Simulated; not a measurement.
Results of a calculation; reference values are marked as such.
Ionisation ladder of platinum, from Pt to Pt7+. Each ion is in the ground configuration listed by NIST, and IE = E(next ion) - E(this ion). Level of theory: scalar-relativistic Kohn-Sham, PBE, spin-unpolarised, spherical densities, point nucleus (a radial shooting solver on a logarithmic mesh with Libxc functionals).

| species | configuration | E (hartree) | IE, Delta-SCF (eV) | IE, NIST (eV) | kind | error (eV) |
|---|---|---|---|---|---|---|
| Pt | [Xe] 4f14 5d9 6s1 | -18413.5159 | 9.194 | 8.959 | exp. | +0.235 |
| Pt+ | [Xe] 4f14 5d9 | -18413.1780 | 19.966 | 18.6 | exp. | +1.406 |
| Pt2+ | [Xe] 4f14 5d8 | -18412.4442 | 32.217 | 29 | theory | +3.217 |
| Pt3+ | [Xe] 4f14 5d7 | -18411.2603 | 45.653 | 43 | theory | +2.653 |
| Pt4+ | [Xe] 4f14 5d6 | -18409.5826 | 60.081 | 56 | theory | +4.081 |
| Pt5+ | [Xe] 4f14 5d5 | -18407.3746 | 75.369 | 75 | theory | +0.369 |
| Pt6+ | [Xe] 4f14 5d4 | -18404.6049 | 91.418 | 91 | theory | +0.418 |
| Pt7+ | [Xe] 4f14 5d3 | -18401.2453 | 108.15 | 109 | theory | -0.8 |

Reference values: NIST Atomic Spectra Database (exp. = measured, semi-emp. = semi-empirical, theory = theoretical value adopted there). Errors are taken from the NIST values before rounding. The ionisation energy per charge of the ion left behind rises most, in proportion, at Pt+ ([Xe] 4f14 5d9), from 9.194 to 9.983 eV. Spin polarisation and multiplet splitting are left out, so open shells lie too high by an amount that depends on their filling. Spin-orbit splitting is averaged out at the scalar-relativistic level.

Beside tabulated values, note that spin-unpolarised runs miss the spin-polarisation part of the exchange energy of open shells.

Run times: 9 timed runs behind this needed 0.1 to 2.1 s of wall time each (median 0.1 s), on one thread (processor not recorded).
